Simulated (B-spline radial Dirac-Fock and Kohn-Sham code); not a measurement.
**Magnetic form factor of the 4f shell of Np⁴³⁺**

System: Np⁴³⁺, [Kr] 4d10 4f4.

Input of the calculation (task.json; shells as n, l, electrons):

```json
{"items": [{
  "Z": 93,
  "q": 43,
  "cfg": [[1, 0, 2], [2, 0, 2], [2, 1, 6], [3, 0, 2], [3, 1, 6], [3, 2, 10], [4, 0, 2], [4, 1, 6], [4, 2, 10], [4, 3, 4]],
  "A": 237,
  "rrms": 5.7436,
  "do": ["scatter"],
  "s": [0.0, 0.03, 0.04, 0.05, 0.06, 0.08, 0.1, 0.13, 0.17, 0.21, 0.27, 0.35, 0.44, 0.57, 0.72, 0.92, 1.18, 1.51, 1.92, 2.46, 3.14, 4.01, 5.12],
  "pz": [0, 0.1, 0.2, 0.3, 0.4, 0.5, 0.6, 0.8, 1.0, 1.2, 1.4, 1.6, 1.8, 2.0, 2.5, 3.0, 4.0, 5.0, 7.0, 10.0, 15.0, 20.0, 30.0, 40.0, 60.0, 100.0],
  "hv_scatter": [2000, 5000, 8047.8, 10000, 17479.3, 50000, 100000, 500000]
}]}
```

Launch: `python xray_run.py task.json out`

The computed values come from an atomic code on a B-spline grid: Dirac-Fock orbitals of the configuration average with a finite nucleus. ⟨j_K⟩ is the integral of the 4f radial density with the spherical Bessel function j_K(4πsr), s = sin θ/λ.

Hund's rules give S = 2, L = 6, J = 4 for 4f4, so g = 0.600, and the dipole approximation is F = ⟨j0⟩ + C₂⟨j2⟩ with C₂ = (2 − g)/g = 2.333.

```
s (Å⁻¹)    ⟨j0⟩    ⟨j2⟩    ⟨j4⟩    ⟨j6⟩  F (dipole)
      0  1.0000  0.0000  0.0000  0.0000      1.0000
   0.03  0.9993  0.0003  0.0000  0.0000      1.0000
   0.04  0.9988  0.0005  0.0000  0.0000      0.9999
   0.05  0.9981  0.0008  0.0000  0.0000      0.9999
   0.06  0.9973  0.0011  0.0000  0.0000      0.9998
   0.08  0.9952  0.0019  0.0000  0.0000      0.9997
    0.1  0.9925  0.0030  0.0000  0.0000      0.9995
   0.13  0.9873  0.0051  0.0000  0.0000      0.9991
   0.17  0.9784  0.0086  0.0000  0.0000      0.9985
   0.21  0.9672  0.0130  0.0001  0.0000      0.9976
   0.27  0.9463  0.0212  0.0002  0.0000      0.9959
   0.35  0.9113  0.0348  0.0005  0.0000      0.9925
   0.44  0.8633  0.0531  0.0012  0.0000      0.9871
   0.57  0.7808  0.0833  0.0031  0.0001      0.9752
   0.72  0.6725  0.1207  0.0073  0.0003      0.9541
   0.92  0.5198  0.1677  0.0168  0.0010      0.9110
   1.18  0.3322  0.2125  0.0357  0.0036      0.8281
   1.51  0.1463  0.2318  0.0660  0.0110      0.6871
```

Radial moments of the shell: ⟨r²⟩ = 0.1026, ⟨r⁴⟩ = 0.01674, ⟨r⁶⟩ = 0.003987 in powers of bohr.
